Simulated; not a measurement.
Values are calculated unless marked as measured or tabulated.
Species: Es2+. Configuration: [Rn] 5f11. Code: a radial shooting solver on a logarithmic mesh with Libxc functionals. Model: scalar-relativistic Kohn-Sham, PBEsol, spin-polarised, spherical densities, point nucleus; open shells are filled with parallel spins first (spin-orbit coupling, left out, can overturn this in heavy ions); hard spherical wall at 10 bohr.

Unscreened Slater integrals over Kohn-Sham orbitals (cm^-1). They are taken over the spin-up orbitals. Empty in this configuration: 7s.

\begin{tabular}{lr}
integral & value \\ \hline
F0(5f,5f) & 177130 \\
F2(5f,5f) & 86786 \\
F4(5f,5f) & 56340 \\
F6(5f,5f) & 41260 \\
F0(5f,6p) & 138920 \\
F2(5f,6p) & 60357 \\
G2(5f,6p) & 39550 \\
G4(5f,6p) & 29022 \\
F0(5f,6s) & 162830 \\
G3(5f,6s) & 50537 \\
F0(5f,7s) & 76925 \\
G3(5f,7s) & 4776.9 \\
F0(6p,6p) & 122570 \\
F2(6p,6p) & 66863 \\
F0(6p,6s) & 135270 \\
G1(6p,6s) & 81922 \\
F0(6p,7s) & 74069 \\
G1(6p,7s) & 8561.4 \\
F0(6s,6s) & 155050 \\
F0(6s,7s) & 76128 \\
G0(6s,7s) & 3226.3 \\
F0(7s,7s) & 61125 \\
\end{tabular}

Derived for the open shells (J is the average intra-shell exchange parameter used in DFT+U). 5f: F4/F2 = 0.649, F6/F2 = 0.475, J = (286 F2 + 195 F4 + 250 F6)/6435 = 7167 cm^-1.

Cost: the calculation behind this took 0.31 s on one thread (processor not recorded).
